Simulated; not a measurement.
The geometry has C3v symmetry (within 0.05 Å) and had no frequency check at the DFT level, so a distortion to lower symmetry isn't ruled out.

As7Ga7H20 rod of 2 cages (charge 0, multiplicity 1)

These are PBE-D3(BJ)/def2-SVP values and carry that method's errors.

| Item | Result |
|---|---|
| HOMO | -5.78 eV |
| dipole moment | 2.226 e·Å |
| LUMO | -2.14 eV |
| HOMO–LUMO gap | 3.64 eV |
| vertical ionisation energy (Delta-SCF) | 7.62 eV |
| total energy | -29129.4086 Ha |

Bond lengths (Å): Ga1–As2 2.457, Ga1–As3 2.458, Ga1–As4 2.552, Ga1–H15 1.576, As2–Ga5 2.565, As2–Ga7 2.458, As2–H16 1.529, As3–Ga6 2.565, As3–Ga8 2.458, As3–H17 1.529, As4–Ga9 2.483, As4–H18 1.527, As4–H19 1.527, Ga5–As10 2.496, Ga5–H20 1.581, Ga5–H21 1.580, Ga6–As10 2.496, Ga6–H22 1.580, Ga6–H23 1.581, Ga7–As11 2.457, Ga7–As12 2.552, Ga7–H24 1.576, Ga8–As11 2.458, Ga8–As13 2.552, Ga8–H25 1.576, Ga9–As12 2.483, Ga9–As13 2.483, Ga9–H26 1.571, As10–Ga14 2.496, As10–H27 1.530, As11–Ga14 2.565, As11–H28 1.529, As12–H29 1.527, As12–H30 1.527, As13–H31 1.527, As13–H32 1.527, Ga14–H33 1.580, Ga14–H34 1.581. Bond angles (°): As2–Ga1–As3 104.5, As2–Ga1–As4 106.2, As2–Ga1–H15 117.1, As3–Ga1–As4 105.9, As3–Ga1–H15 117.1, As4–Ga1–H15 105.1, Ga1–As2–Ga5 110.6, Ga1–As2–Ga7 115.8, Ga1–As2–H16 104.7, Ga5–As2–Ga7 110.9, Ga5–As2–H16 109.9, Ga7–As2–H16 104.6, Ga1–As3–Ga6 110.9, Ga1–As3–Ga8 115.8, Ga1–As3–H17 104.7, Ga6–As3–Ga8 110.6, Ga6–As3–H17 109.8, Ga8–As3–H17 104.6, Ga1–As4–Ga9 122.9, Ga1–As4–H18 111.5, Ga1–As4–H19 111.3, Ga9–As4–H18 105.6, Ga9–As4–H19 105.5, H18–As4–H19 96.7, As2–Ga5–As10 96.4, As2–Ga5–H20 104.2, As2–Ga5–H21 104.3, As10–Ga5–H20 111.3, As10–Ga5–H21 111.2, H20–Ga5–H21 124.8, As3–Ga6–As10 96.4, As3–Ga6–H22 104.3, As3–Ga6–H23 104.2, As10–Ga6–H22 111.2, As10–Ga6–H23 111.3, H22–Ga6–H23 124.8, As2–Ga7–As11 104.5, As2–Ga7–As12 105.9, As2–Ga7–H24 117.1, As11–Ga7–As12 106.2, As11–Ga7–H24 117.1, As12–Ga7–H24 105.1, As3–Ga8–As11 104.5, As3–Ga8–As13 105.9, As3–Ga8–H25 117.1, As11–Ga8–As13 106.1, As11–Ga8–H25 117.2, As13–Ga8–H25 105.1, As4–Ga9–As12 99.6, As4–Ga9–As13 99.4, As4–Ga9–H26 118.1, As12–Ga9–As13 99.8, As12–Ga9–H26 118.1, As13–Ga9–H26 118.1, Ga5–As10–Ga6 116.4, Ga5–As10–Ga14 116.4, Ga5–As10–H27 101.0, Ga6–As10–Ga14 116.5, Ga6–As10–H27 101.0, Ga14–As10–H27 101.0, Ga7–As11–Ga8 115.8, Ga7–As11–Ga14 110.5, Ga7–As11–H28 104.7, Ga8–As11–Ga14 111.0, Ga8–As11–H28 104.7, Ga14–As11–H28 109.9, Ga7–As12–Ga9 123.0, Ga7–As12–H29 111.5, Ga7–As12–H30 111.2, Ga9–As12–H29 105.6, Ga9–As12–H30 105.5, H29–As12–H30 96.7, Ga8–As13–Ga9 122.9, Ga8–As13–H31 111.5, Ga8–As13–H32 111.2, Ga9–As13–H31 105.7, Ga9–As13–H32 105.4, H31–As13–H32 96.7, As10–Ga14–As11 96.4, As10–Ga14–H33 111.3, As10–Ga14–H34 111.2, As11–Ga14–H33 104.4, As11–Ga14–H34 104.2, H33–Ga14–H34 124.8.
Charge 0, spin multiplicity 1.
